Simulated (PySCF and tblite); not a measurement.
5 regioisomers of C7H7NSi:

```
isomer                                                     SMILES
     A    [CH:1]#[C:2][c:3]1[n:4][cH:5][cH:6][cH:7][c:8]1[SiH3:9]
     B  [CH:1]#[C:2][c:3]1[cH:4][cH:5][c:6]([SiH3:7])[n:8][cH:9]1
     C    [CH:1]#[C:2][c:3]1[cH:4][cH:5][n:6][cH:7][c:8]1[SiH3:9]
     D    [CH:1]#[C:2][c:3]1[cH:4][n:5][cH:6][cH:7][c:8]1[SiH3:9]
     E  [CH:1]#[C:2][c:3]1[cH:4][n:5][cH:6][c:7]([SiH3:8])[cH:9]1
```

Computed spectrum of one of them (conformer average at 298.15 K; GFN1-xTB geometries, energies B3LYP/pcSseg-1 (D3(BJ) added where defined), GIAO shieldings B3LYP/pcSseg-1; references on GFN2-xTB geometries), in ppm: ¹H (against TMS): 9.09 (1H), 9.08 (1H), 8.25 (1H), 3.10 (1H). ¹³C (against TMS): 163.4 (1C), 162.5 (1C), 156.3 (1C), 133.5 (1C), 124.0 (1C), 88.7 (1C), 86.1 (1C). ²⁹Si (against TMS): -77.8 (1Si). ¹⁵N (against NH3): 367.8 (1N). Of the H, only those on carbon are given.

Task: Which isomer is it?

Result: E. Signals are matched in order of shift, without assignment. After a straight-line scaling (slope 0.85 to 1.15) of computed carbon shifts, the largest errors are A 5.5 ppm (at 133.5), B 9.4 ppm (at 156.3), C 12.3 ppm (at 156.3), D 5.7 ppm (at 86.1), E 2.9 ppm (at 133.5). Assigned: ¹H (against TMS): 9.09 (H4, 1H), 9.08 (H6, 1H), 8.25 (H9, 1H), 3.10 (H1, 1H). ¹³C (against TMS): 163.4 (C6), 162.5 (C4), 156.3 (C9), 133.5 (C7), 124.0 (C3), 88.7 (C1), 86.1 (C2). ²⁹Si (against TMS): -77.8 (Si8). ¹⁵N (against NH3): 367.8 (N5). For comparison, at another level (GFN2-xTB geometries, energies PBE0/pcSseg-1 (D3(BJ) added where defined), GIAO shieldings PBE0/pcSseg-1) the isomers give: A: ¹H (against TMS): 8.98 (H5, 1H), 8.17 (H7, 1H), 7.33 (H6, 1H), 3.07 (H1, 1H). ¹³C (against TMS): 156.7 (C5), 152.9 (C3), 149.5 (C7), 136.0 (C8), 127.3 (C6), 90.8 (C1), 88.6 (C2). ²⁹Si (against TMS): -70.5 (Si9). ¹⁵N (against NH3): 363.9 (N4). B: ¹H (against TMS): 9.24 (H9, 1H), 7.98 (H4, 1H), 7.83 (H5, 1H), 3.03 (H1, 1H). ¹³C (against TMS): 166.6 (C6), 159.5 (C9), 144.8 (C4), 135.8 (C5), 122.0 (C3), 92.3 (C1), 86.5 (C2). ²⁹Si (against TMS): -73.8 (Si7). ¹⁵N (against NH3): 380.9 (N8). C: ¹H (against TMS): 9.14 (H7, 1H), 9.01 (H5, 1H), 7.61 (H4, 1H), 3.34 (H1, 1H). ¹³C (against TMS): 161.7 (C7), 157.2 (C5), 141.3 (C3), 133.3 (C8), 132.3 (C4), 96.7 (C1), 87.5 (C2). ²⁹Si (against TMS): -74.5 (Si9). ¹⁵N (against NH3): 361.3 (N6). D: ¹H (against TMS): 9.18 (H4, 1H), 8.90 (H6, 1H), 7.65 (H7, 1H), 3.28 (H1, 1H). ¹³C (against TMS): 160.3 (C4), 153.9 (C6), 150.3 (C8), 134.7 (C7), 129.0 (C3), 95.7 (C1), 86.5 (C2). ²⁹Si (against TMS): -70.3 (Si9). ¹⁵N (against NH3): 361.9 (N5). E: ¹H (against TMS): 9.10 (H4, 1H), 8.99 (H6, 1H), 8.25 (H9, 1H), 3.00 (H1, 1H). ¹³C (against TMS): 161.1 (C4), 160.2 (C6), 154.1 (C9), 129.2 (C7), 122.4 (C3), 91.7 (C1), 86.2 (C2). ²⁹Si (against TMS): -71.4 (Si8). ¹⁵N (against NH3): 356.8 (N5). H not on carbon is left out.

Unscaled ²⁹Si and ¹⁵N shifts at such levels can be off by tens of ppm; differences between conformers or isomers are more reliable. Shifts are unscaled: against experiment ¹³C can be off by 15 ppm or more and ¹H by 0.8 ppm. At least one structure keeps an imaginary mode at the tight-binding level. A nearly planar conformer is counted with its mirror image, so its weight may be doubled.


¹⁵N shifts are against a computed isolated NH3 molecule, about 20 ppm from the liquid.

Cost: the calculation behind this (16 atoms in its input) took 7.4 min (wall time) on one thread of Arm Neoverse N1, with a peak memory of 0.91 GiB. The host was shared, so the time is rough.
